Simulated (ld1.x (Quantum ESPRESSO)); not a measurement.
# Building the TM semilocal potential for Np (Z = 93) (LDA (PZ), scalar-relativistic).

Np (Z = 93), norm-conserving Troullier–Martins (semilocal form), made with ld1.x (Quantum ESPRESSO) 7.5 (LDA (PZ), scalar-relativistic). Core [Rn], reference 5f4 6d1 7s2 7p0. Waves: 7s (bound): rc 3.35 bohr; 7p (bound, empty): rc 3.30 bohr; 6d (bound): rc 2.95 bohr; 5f (bound): rc 1.70 bohr. Local part: the f channel. Core correction: none.

* Cutoffs needed: 90 Ry and 110 Ry (the cutoffs (Ry, on a coarse ladder) from which the occupation-weighted sum of valence levels, in a spherical-Bessel basis at the reference potential, stays within 10 and 1 mRy of its value at 400 Ry)
* Ghost test: no extra level below or beside the all-electron valence levels (s, p, d, f tested); the semilocal form is local in each channel, so this says nothing of the separable form that plane-wave codes build from it (spherical-Bessel basis up to 400 Ry, 20 bohr box)
* Largest excitation error: +425 meV (all-electron minus pseudo) for 5f4 6d0 7s0 7p0, out of 7 test configurations

Time and hardware: the run behind this took 2.7 s (wall time) on one thread (processor not recorded).
